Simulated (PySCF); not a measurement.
trans-Zr(NCMe)2F4, C4H6F4N2Zr (singlet state).
Geometry (PBE0-D3(BJ)/def2-SVP, Å), atoms numbered from 1 in this order:
```
atom  x, y, z in Å
Zr1    0.0985   -0.0439    0.0035
N2     0.0586   -0.0186    2.3865
C3     0.0113   -0.0002    3.5365
C4    -0.0478    0.0245    4.9814
H5     0.4557    0.9269    5.3566
H6     0.4572   -0.8633    5.3878
H7    -1.0960    0.0295    5.3121
N8     0.0476   -0.0082   -2.3801
C9    -0.0128    0.0094   -3.5294
C10   -0.0891    0.0303   -4.9736
H11   -0.7221   -0.7972   -5.3240
H12    0.9186   -0.0830   -5.3980
H13   -0.5177    0.9848   -5.3108
F14    1.9721   -0.0552    0.5173
F15   -1.7897   -0.0637    0.4637
F16    0.1102    1.8441   -0.4549
F17    0.1166   -1.9168   -0.5143
```

Theory: PBE0-D3(BJ)/def2-SVP geometry optimisation, gas phase, def2 core potentials past Kr (PySCF).

Question: Which atoms are bound to Zr1, and at what distances?

Answer: 6 atoms: F14 1.943 Å, F16 1.943 Å, F17 1.943 Å, F15 1.944 Å, N2 2.383 Å, N8 2.384 Å. The nearest atom not counted as bound is C3, at 3.53 Å (others tie with it).

Question: List the angles at Zr1.

Answer: 
```csv
angle,degrees,distance of the outer atoms (Å)
N2–Zr1–N8,177.4,4.77
F14–Zr1–F15,151.0,3.76
F16–Zr1–F17,150.9,3.76
N8–Zr1–F14,106.6,3.48
N2–Zr1–F17,106.1,3.47
N2–Zr1–F16,103.0,3.40
N8–Zr1–F15,102.5,3.39
F15–Zr1–F16,94.1,2.84
F15–Zr1–F17,93.6,2.83
F14–Zr1–F16,93.6,2.83
F14–Zr1–F17,93.2,2.82
N2–Zr1–F14,75.6,2.68
N8–Zr1–F16,75.5,2.67
N8–Zr1–F17,75.4,2.67
N2–Zr1–F15,75.4,2.67
```

Question: Describe the arrangement about Zr1 in numbers.

Answer: The three widest angles are 177.4°, 151.0° and 150.9°, the others run from 75.4° to 106.6°.

Question: What are the other bond lengths?

Answer: N2–C3, N8–C9 1.151 Å; C3–C4, C9–C10 1.446 Å. (A selection.)

Question: Give some angles away from the centre.

Answer: Zr1–N2–C3 178.6°, N2–C3–C4 179.9°, Zr1–N8–C9 178.2°.

Charge 0, singlet. PBE0-D3(BJ)/def2-SVP frequencies: not computed here.

Hardware: Intel Xeon Platinum 8259CL at 2.50 GHz, one thread, no GPU, on a shared host. Cost: 6.2 min wall, 0.97 GiB resident at most. This is the geometry optimisation.
